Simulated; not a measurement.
Species: Ru3+. Configuration: [Ar] 3d10 4s1 4p6 4d5 5p1 (not the ground configuration).

Calculated with a radial shooting solver on a logarithmic mesh with Libxc functionals: scalar-relativistic Kohn-Sham, OLYP, spin-polarised, spherical densities, finite nucleus; open shells are filled with parallel spins first (spin-orbit coupling, left out, can overturn this in heavy ions); Fermi nuclear charge, rms radius 4.4809 fm.

Energy parts (hartree):
| part | energy |
|---|---|
| total | -4527.39341 |
| kinetic | 4681.74294 |
| electron-nucleus | -10856.13994 |
| Hartree | 1781.06734 |
| exchange-correlation | -134.06375 |

Orbitals (lengths in bohr, moments of r in powers of bohr):
orbital  occ.  eigenvalue (hartree)   <1/r>
1s up       1             -807.7941   45.86
1s down     1             -807.7824   45.86
2s up       1             -117.7245   10.37
2s down     1             -117.6797   10.37
2p up       3             -105.6334   10.06
2p down     3             -105.5969   10.06
3s up       1             -22.13931   3.599
3s down     1             -22.11071   3.599
3p up       3             -18.16638   3.427
3p down     3             -18.13320   3.428
3d up       5             -11.78400   3.201
3d down     5             -11.73644   3.203
4s up       1              -4.46605   1.370
4s down     0              -4.24006   1.372
4p up       3              -3.33204   1.240
4p down     3              -3.10813   1.236
4d up       5              -1.67689  0.9756
4d down     0              -1.47834  0.9444
5p up       1              -0.90755  0.4693

The highest occupied level is 5p up at -24.696 eV. The configuration is held as typed, so some empty levels lie below it. The density falls to 0.001 e/bohr^3 at r = 3.85 bohr. Spin moment in Bohr magnetons: 7.

Cost: the calculation behind this took 0.19 s of wall time on one thread (processor not recorded).
